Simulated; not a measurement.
Abridged output of a molecular run:

```
Functional definition: HF
1668 factors; integrals over basis functions are off by at most 1.0e-3 eV
mean field evaluation 1: about -74779.0858 eV, gradient 2.8e1 eV
mean field evaluation 2: about -74779.3109 eV, gradient 2.8e1 eV
mean field evaluation 4: about -74782.0781 eV, gradient 3.9e0 eV
mean field evaluation 8: about -74782.1427 eV, gradient 3.0e-1 eV
mean field -74782.14319584 eV, -2748.1930732900 hartree, gradient 6.5e-6 eV, S^2 0.000000; 0 other end points of the search recorded, 0 dependent functions left out
20 core orbitals not correlated: weight in the atoms' cores, before any rotation towards them, 1.000 or more for the frozen orbitals, at most 0.000 for the correlated occupied ones
reference -74782.14319584 eV, -2748.1930732900 hartree; 18, 18 occupied and 251, 251 virtual orbitals, 1668 factors
second order -19.90477509 eV of doubles, -0.00000000 eV of singles
cycle   1  -20.86059564 eV  change   -9.6e-1 eV  update   1.1e-1
cycle   2  -21.55239826 eV  change   -6.9e-1 eV  update   3.3e-2
cycle   3  -21.62728967 eV  change   -7.5e-2 eV  update   1.4e-2
cycle   4  -21.62170282 eV  change    5.6e-3 eV  update   3.7e-3
cycle   5  -21.62039756 eV  change    1.3e-3 eV  update   1.3e-3
cycle   6  -21.61975009 eV  change    6.5e-4 eV  update   4.0e-4
cycle   7  -21.61972051 eV  change    3.0e-5 eV  update   1.4e-4
cycle   8  -21.61975917 eV  change   -3.9e-5 eV  update   5.2e-5
cycle   9  -21.61976052 eV  change   -1.3e-6 eV  update   1.8e-5
perturbative correction -0.83970275 eV, -0.0308585070 hartree
Total energy: -74804.60265911 eV, -2749.0184433416 hartree
```

Its atoms:

Cartesian coordinates in Å:
```
C -1.990 -0.203 0.002
Ge -0.174 0.127 0.661
Si 1.433 -1.259 -0.419
P 0.303 2.386 0.331
H -2.694 0.465 0.500
H -2.039 -0.027 -1.073
H -2.281 -1.235 0.202
H -0.135 -0.100 2.188
H 1.416 -0.979 -1.881
H 1.148 -2.706 -0.214
H 2.793 -0.961 0.105
H 1.679 2.257 0.660
H 0.542 2.234 -1.062
```

Which basis set was used?
A. def2-TZVPP
B. def2-SVPD
C. def2-TZVPPD
D. def2-QZVPP

A. It gives 289 functions.

Write the keys of the input that set method, charge and spin (a neutral closed shell needs none for the last two).


```yaml
correlation: {method: ccsd_t}
```

Wall time of a run on this molecule (13 atoms): CCSD(T)/def2-TZVPP single point, 4.5 min. It ran on 4 threads of Arm Neoverse V2. The host was shared, so the time is rough. The program was a development build.
